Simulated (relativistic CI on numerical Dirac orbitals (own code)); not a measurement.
**Energy levels of Db³⁺**

These numbers are calculated, not measured: Dirac-Coulomb-Breit CI, orbitals from a KLI potential per configuration, QED by a radiative potential, valence Slater integrals scaled by 0.85, P86 correlation energy added to each configuration (own radial code, finite nucleus).

Configuration list (outside the closed core [Xe] 4f14 5d10 6s2): 5f14.6p6.6d2, 5f14.6p6.6d.7s, 5f14.6p6.7s2, 5f14.6p6.6d.7p, 5f14.6p6.7s.7p, 5f14.6p6.6d.6f, 5f14.6p6.6d.8s, 5f14.6p6.6d.7d, 5f14.6p6.7s.8s, 5f14.6p6.6f2, 5f14.6p6.6d.8p, 5f14.6p6.7p2, 5f14.6p6.6f.7s, 5f14.6p6.6d.9s, 5f14.6p6.6d.8d, 5f14.6p6.6d.7f, 5f14.6p6.6d.9p, 5f14.6p6.5g2, 5f13.6p6.6d3, 5f14.6p6.6d.5g, 5f13.6p6.6d2.7s, 5f14.6p5.6d3, 5f14.6p6.5g.7s, 5f14.6p6.7p.8s, 5f14.6p6.6f.7p, 5f13.6p6.6d2.5g, 5f13.6p6.6d2.7p, 5f14.6p5.6d2.6f, 5f14.6p6.5g.6f. Double excitations out of closed p, d and f shells are left out; levels of such configurations are missing from the list, as are those of other unlisted configurations, and high levels can miss mixing partners. These lack a partner that the ground configuration has and come out too high: 5f13.6p6.6d2.7s, 5f13.6p6.6d2.5g, 5f13.6p6.6d2.7p, 5f14.6p5.6d2.6f.

The lowest level is 5f14.6p6.6d2 3F_2, with 74 % of that term; Hund's rules for 5f14.6p6.6d2 give 3F with J = 2, in agreement.

| No. | Configuration | Term | J | E (cm⁻¹) | % | Next component (%) | jj configuration (%) |
| --- | --- | --- | --- | --- | --- | --- | --- |
| 1 | 5f14.6p6.6d2 | 3F | 2 | 0.0 | 74 | 19 1D | 6d3/2^2 (92) |
| 2 | 5f14.6p6.6d.7s | 3D | 1 | 6192.8 | 100 |  | 6d3/2 7s (100) |
| 3 | 5f14.6p6.6d.7s | 3D | 2 | 6954.7 | 58 | 21 1D | 6d3/2 7s (77) |
| 4 | 5f14.6p6.6d2 | 3F | 3 | 8499.1 | 100 |  | 6d3/2 6d5/2 (100) |
| 5 | 5f14.6p6.6d2 | 3P | 0 | 10536.2 | 67 | 18 1S | 6d3/2^2 (81) |
| 6 | 5f14.6p6.6d.7s | 3D | 2 | 12634.5 | 34 | 32 5f14.6p6.6d2 1D | 6d3/2 6d5/2 (51) |
| 7 | 5f14.6p6.6d2 | 3F | 4 | 14127.3 | 78 | 22 1G | 6d3/2 6d5/2 (66) |
| 8 | 5f14.6p6.6d.7s | 3D | 3 | 15871.4 | 99 |  | 6d5/2 7s (99) |
| 9 | 5f14.6p6.6d2 | 3P | 1 | 16875.1 | 100 |  | 6d3/2 6d5/2 (100) |
| 10 | 5f14.6p6.7s2 | 1S | 0 | 17480.4 | 71 | 24 5f14.6p6.6d2 3P | closed (71) |
| 11 | 5f14.6p6.6d2 | 3P | 2 | 21174.2 | 72 | 22 5f14.6p6.6d.7s 1D | 6d5/2^2 (41) |
| 12 | 5f14.6p6.6d2 | 1G | 4 | 23333.1 | 78 | 22 3F | 6d5/2^2 (66) |
| 13 | 5f14.6p6.6d.7s | 1D | 2 | 31549.8 | 43 | 40 5f14.6p6.6d2 1D | 6d5/2^2 (49) |
| 14 | 5f14.6p6.6d2 | 1S | 0 | 44258.3 | 76 | 13 5f14.6p6.7s2 1S | 6d5/2^2 (74) |
| 15 | 5f14.6p6.6d.7p | 3F° | 2 | 57555.4 | 72 | 22 1D° | 6d3/2 7p1/2 (99) |
| 16 | 5f14.6p6.6d.7p | 3D° | 1 | 59852.9 | 35 | 23 1P° | 6d3/2 7p1/2 (70) |
| 17 | 5f14.6p6.7s.7p | 3P° | 0 | 62693.6 | 98 | 2 5f14.6p6.6d.7p 3P° | 7s 7p1/2 (98) |
| 18 | 5f14.6p6.7s.7p | 3P° | 1 | 70908.4 | 61 | 29 5f14.6p6.6d.7p 3D° | 7s 7p1/2 (60) |
| 19 | 5f14.6p6.6d.7p | 3D° | 2 | 71062.7 | 38 | 38 3P° | 6d5/2 7p1/2 (97) |
| 20 | 5f14.6p6.6d.7p | 3F° | 3 | 71741.7 | 60 | 22 3D° | 6d5/2 7p1/2 (94) |
| 21 | 5f14.6p6.6d.7p | 3D° | 2 | 84773.1 | 47 | 27 1D° | 6d3/2 7p3/2 (98) |
| 22 | 5f14.6p6.6d.7p | 3F° | 3 | 87745.9 | 39 | 32 1F° | 6d3/2 7p3/2 (90) |
| 23 | 5f14.6p6.6d.7p | 3P° | 1 | 88392.8 | 46 | 30 3D° | 6d3/2 7p3/2 (88) |
| 24 | 5f14.6p6.6d.7p | 3P° | 0 | 90067.7 | 97 | 2 5f14.6p6.7s.7p 3P° | 6d3/2 7p3/2 (97) |
| 25 | 5f14.6p6.7s.7p | 3P° | 2 | 92687.2 | 93 | 3 5f14.6p6.6d.7p 1D° | 7s 7p3/2 (93) |
| 26 | 5f14.6p6.6d.7p | 3F° | 4 | 95582.1 | 99 |  | 6d5/2 7p3/2 (99) |
| 27 | 5f14.6p6.6d.7p | 3P° | 1 | 95994.4 | 37 | 28 1P° | 6d5/2 7p3/2 (62) |
| 28 | 5f14.6p6.6d.7p | 3P° | 2 | 97126.4 | 54 | 29 1D° | 6d5/2 7p3/2 (90) |
| 29 | 5f14.6p6.6d.7p | 3D° | 3 | 98112.1 | 49 | 49 1F° | 6d5/2 7p3/2 (92) |
| 30 | 5f14.6p6.7s.7p | 1P° | 1 | 114766.0 | 53 | 31 5f14.6p6.6d.7p 1P° | 7s 7p3/2 (52) |
| 31 | 5f14.6p6.7p2 | 3P | 0 | 131784.0 | 72 | 18 1S | 7p1/2^2 (88) |
| 32 | 5f14.6p6.6d.8s | 3D | 1 | 139131.4 | 95 | 4 5f14.6p6.6d.7d 3D | 6d3/2 8s (95) |
| 33 | 5f14.6p6.6d.8s | 3D | 2 | 139704.0 | 64 | 33 1D | 6d3/2 8s (96) |
| 34 | 5f14.6p6.6d.7d | 3G | 3 | 143801.6 | 68 | 27 1F | 6d3/2 7d3/2 (97) |
| 35 | 5f14.6p6.6d.7d | 3D | 1 | 144053.9 | 59 | 31 1P | 6d3/2 7d3/2 (94) |
| 36 | 5f14.6p6.6d.7d | 3F | 2 | 146283.6 | 67 | 22 1D | 6d3/2 7d3/2 (92) |
| 37 | 5f14.6p6.6d.7d | 3F | 3 | 147042.0 | 28 | 24 1F | 6d3/2 7d5/2 (89) |
| 38 | 5f14.6p6.6d.7d | 3P | 1 | 147212.6 | 31 | 27 5f14.6p6.7p2 3P | 6d3/2 7d5/2 (71) |
| 39 | 5f14.6p6.6d.7d | 3D | 2 | 147407.3 | 62 | 14 3P | 6d3/2 7d5/2 (86) |
| 40 | 5f14.6p6.6d.7d | 3G | 4 | 148687.4 | 74 | 18 1G | 6d3/2 7d5/2 (93) |
| 41 | 5f14.6p6.6d.8s | 3D | 3 | 150154.7 | 92 | 4 5f14.6p6.6d.7d 1F | 6d5/2 8s (92) |
| 42 | 5f14.6p6.7s.8s | 3S | 1 | 150902.3 | 56 | 25 5f14.6p6.7p2 3P | 7s 8s (56) |
| 43 | 5f14.6p6.6d.8s | 1D | 2 | 150986.1 | 60 | 29 3D | 6d5/2 8s (89) |
| 44 | 5f14.6p6.6d.7d | 3P | 0 | 152040.3 | 61 | 25 1S | 6d3/2 7d3/2 (85) |
| 45 | 5f14.6p6.6d.7d | 3D | 2 | 155257.2 | 30 | 19 5f14.6p6.7p2 1D | 6d5/2 7d3/2 (57) |

Energies count from the lowest computed level; ° marks odd parity. Filled j subshells are mostly left out of the jj labels.

The mean weight of the leading LS term, summed over parents, in these 45 levels is 66 %, and that of the leading jj configuration (from the same eigenvectors) 83 %, so jj coupling describes them better and the LS labels are nominal.

For a near-neutral ion this model can misplace configurations by up to about 10,000 cm⁻¹ (more where the count of f electrons changes) and terms by 10 to 25 % of their spread. Rates follow the energies as ν³ (E1, M1) or ν⁵ (E2), so they and the lifetimes can be off by large factors. The fine structure of a lone outer electron comes out too small, for d and f at times inverted, and misplaced configurations move strength between like terms.

LS names give the leading component of a level, which can be under half, so a name can repeat, a term be missing and a line seem to break the LS rules.

Time and hardware: the calculation behind this needed 10 s of wall time on one thread of Intel Xeon Platinum 8375C (Ice Lake). The host was shared with other jobs, which can slow a run.
